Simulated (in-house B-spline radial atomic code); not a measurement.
## Removing one electron from the oganesson ion Og⁶⁺

Closed shell [Rn] 5f14 6d10 7s2. Computed with an all-electron radial atomic-structure program (B-spline basis): Koopmans values of Dirac-Hartree-Fock plus a diagonal self-energy, in second order or with its direct term screened (direct RPA, with the hole-particle interaction, or full time-dependent Hartree-Fock), linearised in energy; no-pair Dirac-Coulomb Hamiltonian, finite nucleus. Shifts add to the Koopmans value (the ΔSCF shift is orbital relaxation alone); the final value takes TDHF screening with Breit and QED.

The configuration is carried over from the isoelectronic series.

Command:
```bash
python run_mb.py task.json out
```
Settings (nuclear radius in fm, box in bohr, cutoff in hartree):
```
basis_form          2
Z                   118
core_configuration  [Rn] 5f14 6d10 7s2
rms_radius          6.13519
mass_number         295
speed_of_light      137.036
box_radius          9.762
lmax                7
intervals           61
virtual_cutoff      55696.0
```

Run time, properties included: 2.3 min on 1 thread of Intel(R) Xeon(R) Platinum 8488C (shared host).

Energies in eV:

| subshell | Koopmans | ΔSCF shift | second order | direct RPA | hole-particle | TDHF | Breit + QED | final |
| --- | --- | --- | --- | --- | --- | --- | --- | --- |
| 7s1/2 | 92.68 | -0.469 | ? | ? | ? | ? | ? | ? |

(1) What does the self-energy do to 7s1/2?

Results:

(1) It shifts the removal energy by 2.249 eV in second order, 1.199 with direct RPA, 1.272 with the hole-particle term and 1.391 with TDHF screening (quasi-particle weight 0.979); Breit and QED add -0.291 eV. The final value is 93.78 eV.
